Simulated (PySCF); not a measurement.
**Structure and isotropic susceptibility**

Method used: PySCF 2.14.0, GIAO B3LYP/pcSseg-1 magnetisability, rotational g tensor and spin-rotation constants, non-relativistic, gas phase. Geometry: GFN2-xTB.

Each molecule in one low-energy conformer.

The calculation is non-relativistic, which matters for the atoms heavier than Zn.

Q: How does the isotropic susceptibility change along this series?
- Cc1[nH]nnc1F (H replaced by F)
- COC(=O)c1cn[nH]n1 (CH3 replaced by COOCH3)
- COc1nn[nH]c1C (H replaced by OCH3)
- Cc1nn[nH]c1C(F)(F)F (H replaced by CF3)
- Cc1nn[nH]c1C (H replaced by CH3)
- Cc1[nH]nnc1Br (H replaced by Br)
- C#Cc1nn[nH]c1C (H replaced by ethynyl)

A: 
```tsv
molecule	χ, cgs (10⁻⁶ cm³/mol)	magnetisability anisotropy (10⁻³⁰ J/T²)
Cc1[nH]nnc1F	-53.7	646
COC(=O)c1cn[nH]n1	-65.1	890
COc1nn[nH]c1C	-66.3	652
Cc1nn[nH]c1C(F)(F)F	-73.1	731
Cc1nn[nH]c1C	-61.3	705
Cc1[nH]nnc1Br	-76.0	663
C#Cc1nn[nH]c1C	-64.9	683
```
The isotropic susceptibility is lowest for Cc1[nH]nnc1Br and highest for Cc1[nH]nnc1F.

Cost: 7 timed runs behind this (inputs of 11 to 15 atoms) needed 14 to 56 s of wall time each (median 24 s), on one thread of various Arm Neoverse and Intel Xeon processors. The hosts were shared with other jobs, which can slow a run.
